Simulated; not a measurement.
`[SiH3][SiH]1OC[SiH2]1` + `C=CC[SiH3]` → `[SiH3]/C=C/C[SiH3]` + `C1O[SiH2][SiH2]1`  (formal exchange of groups at the Si–Si bond)

Gas-phase electronic energies from the program, PBE0-D4/def2-TZVP geometries. CCSD(T)/CBS adds triple-zeta CCSD(T) − MP2 to the extrapolated MP2 energy (def2 sets, frozen cores). Functionals use def2-TZVPP. Each species was taken in one conformer, which may not be the lowest.

CCSD(T)/CBS gives -0.01 eV.

Task: Another level gave +0.11 eV. Which?
A. HF/def2-TZVPP
B. ωB97X-V/def2-TZVPP
C. ωB97M-V/def2-TZVPP
D. PBE/def2-TZVPP

Result: D. PBE 0.11, ωB97X-V -0.01, HF/def2-TZVPP -0.11, ωB97M-V -0.05 eV.

Largest T1 diagnostic among the species: 0.014.

From PBE to PBE0 (25 % exact exchange), in def2-TZVPP and without D4, ΔE moves by −0.04 eV.

CCSD(T)/CBS has its own doubt, a few kJ/mol and more with outer-core shells, so smaller differences from it don't rank the levels.

Wall-clock times of runs on species here: CCSD(T)/def2-TZVPP single point (4 runs), 2.2 to 20 min each. They ran on 2 to 4 threads of Arm Neoverse N1 or Arm Neoverse V1. Shared hosts; development build.
